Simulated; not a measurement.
Results at the PBE0-D4/def2-TZVP geometry: size of the dipole moment (PBE/def2-TZVPP) 0.88 D; HOMO energy (ωB97M-V/def2-TZVPP) -8.67 eV; LUMO energy (PBE0/def2-TZVPP) -2.03 eV.

**Question.** Which molecule gave them?
A. `C=[C](S)[AlH][OH]`
B. `BOC(C)F`
C. `[SiH3]B1CSC1`
D. `COC(N)(F)F`

**Answer.** C. The others give `COC(N)(F)F`: 2.15, -10.83, 1.19; `C=[C](S)[AlH][OH]`: 1.83, -8.57, -1.27; `BOC(C)F`: 1.88, -11.35, -0.69.

Wall times of runs on species here: PBE0-D4/def2-TZVP vibrational analysis (2 runs), 2.4 to 6.8 min each. They ran on 4 threads of Intel Xeon at 2.8 GHz (where recorded). Some shared hosts; development build.
